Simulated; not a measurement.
Calculation: PBE-D3(BJ)/def2-SVP run with an electronic-structure code. Gas-phase values, no solvent.

Reference species: Ge29H27(F)9 nanodot, groups spread as far apart as possible (neutral, multiplicity 1).

The HOMO–LUMO gap comes out as 2.89 eV. The dipole moment comes out as 4.10 D. The vertical ionisation energy (Delta-SCF) is 7.64 eV. The HOMO is -6.33 eV.

After one change: the HOMO–LUMO gap increases by 0.99 eV; the dipole moment falls by 4.10 D; the vertical ionisation energy (Delta-SCF) falls by 0.44 eV; the HOMO rises by 0.42 eV.

**Question.** Name the change that produced these shifts. The new species is one of these.
A. Ge29H36 nanodot
B. Ge29H34(F)2 nanodot, groups spread as far apart as possible
C. Ge29H35(F)1 nanodot, groups spread as far apart as possible
D. Ge29H24(F)12 nanodot, groups spread as far apart as possible

**Answer.** A, Ge29H36 nanodot
